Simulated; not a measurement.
Reactions of C$_{4}$H$_{8}$BN, SMILES `C=C=NB(C)C`.

Calculated with an electronic-structure code (gas phase, PBE0-D4/def2-TZVP geometries, no zero-point term in ΔE). CCSD(T)/CBS adds triple-zeta CCSD(T) − MP2 to the extrapolated MP2 energy (def2 sets, frozen cores). This one scheme is used for every species. DFT in def2-TZVPP. Each species was taken in one conformer, which may not be the lowest.

```json
{"reaction": "`C=C=NB(C)C` + CH₃SH → `CSB(C)C` + `C=C=N`", "PBE0-D4 (kJ/mol)": "21", "r2SCAN-D4 (kJ/mol)": "22", "B2PLYP (kJ/mol)": "28", "ωB97X-V (kJ/mol)": "18"}
{"reaction": "`C=C=NB(C)C` → `C=CB(C)C=N`", "PBE0-D4 (kJ/mol)": "134", "r2SCAN-D4 (kJ/mol)": "143", "B2PLYP (kJ/mol)": "129", "ωB97X-V (kJ/mol)": "119"}
{"reaction": "`C=C=NB(C)C` + `BC[SiH3]` → `CB(C)C[SiH3]` + `BN=C=C`", "PBE0-D4 (kJ/mol)": "-10", "r2SCAN-D4 (kJ/mol)": "-10", "B2PLYP (kJ/mol)": "-6", "ωB97X-V (kJ/mol)": "-8"}
{"reaction": "`C=C=NB(C)C` → `BCC1CC=N1`", "PBE0-D4 (kJ/mol)": "236", "r2SCAN-D4 (kJ/mol)": "259", "B2PLYP (kJ/mol)": "249", "ωB97X-V (kJ/mol)": "213"}
{"reaction": "`C=C=NB(C)C` + H₂S → `CB(C)S` + `C=C=N`", "PBE0-D4 (kJ/mol)": "25", "r2SCAN-D4 (kJ/mol)": "27", "B2PLYP (kJ/mol)": "30", "ωB97X-V (kJ/mol)": "22"}
{"reaction": "`C=C=NB(C)C` + NH₃ → `CB(C)N` + `C=C=N`", "PBE0-D4 (kJ/mol)": "-11", "r2SCAN-D4 (kJ/mol)": "-10", "B2PLYP (kJ/mol)": "-12", "ωB97X-V (kJ/mol)": "-19"}
{"reaction": "`C=C=NB(C)C` + H–F → `CB(C)F` + `C=C=N`", "PBE0-D4 (kJ/mol)": "-31", "r2SCAN-D4 (kJ/mol)": "-38", "B2PLYP (kJ/mol)": "-40", "ωB97X-V (kJ/mol)": "-47"}
{"reaction": "`C=C=NB(C)C` + `BCO[SiH3]` → `CB(C)O[SiH3]` + `BCN=C=C`", "PBE0-D4 (kJ/mol)": "-48", "r2SCAN-D4 (kJ/mol)": "-48", "B2PLYP (kJ/mol)": "-51", "ωB97X-V (kJ/mol)": "-56"}
```

**Question.** Give the CCSD(T)/CBS values in the same order. (An estimate is asked.)

**Answer.** The program gave: 19, 109, -8, 221, 24, -15, -34, -58 kJ/mol.

Largest T1 diagnostic: 0.017, for `BN=C=C`.

Wall-clock times of runs on species here (2 to 16 atoms): PBE0-D4/def2-TZVPP single point (18 runs), 0.15 to 6 s each; r2SCAN-D4/def2-TZVPP single point (18 runs), 0.45 to 9 s each; wB97X-V/def2-TZVPP single point (18 runs), 0.4 to 16 s each; PBE0-D4/def2-TZVP relaxation (18 runs), 0.6 s to 5 min each; PBE0-D4/def2-TZVP vibrational analysis (16 runs), 1.2 s to 5.7 min each; CCSD(T)/def2-TZVPP single point (18 runs), 0.25 s to 19 min each. They ran on 2 to 4 threads of various AMD EPYC, Arm Neoverse and Intel Xeon processors (where recorded). Some hosts were shared, and the program was a development build.
